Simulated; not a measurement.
Species: BiBr (charge 0, triplet). 
Coordinates optimised at B3LYP-D3(BJ)/def2-TZVP:
SMILES: [Br][Bi]
```xyz
2

Bi     0.0000     0.0000    -0.7739
Br     0.0000     0.0000     1.8353
```
Charge 0, spin multiplicity 3.

Basis-set convergence of Hartree-Fock and CCSD(T) correlation energies (hartree) with the program. Cores are frozen in MP2, double hybrids, RPA and coupled cluster. Open shells: UHF or UKS. Spin-orbit coupling is left out. The frozen core is the preceding noble-gas configuration, with the filled d and f shells of earlier blocks. In def2 rows, elements after Kr have scalar-relativistic effective core potentials.

```json
[
 {"basis": "def2-SVP", "functions": "58", "E(HF)": "-2785.71759", "E(corr, CCSD(T))": "-0.19170"},
 {"basis": "def2-TZVPP", "functions": "98", "E(HF)": "-2786.04114", "E(corr, CCSD(T))": "-0.25936"},
 {"basis": "def2-QZVPP", "functions": "171", "E(HF)": "-2786.09220", "E(corr, CCSD(T))": "-0.28449"}
]
```

Q: Extrapolate the correlation energy of the two largest sets (X = 3 and 4) as X^-3.

A: E(corr) = (64·(-0.28449) - 27·(-0.25936))/37 = -0.3028 Eh, an estimate of the basis-set limit. The largest set recovers 93.9 % of it.
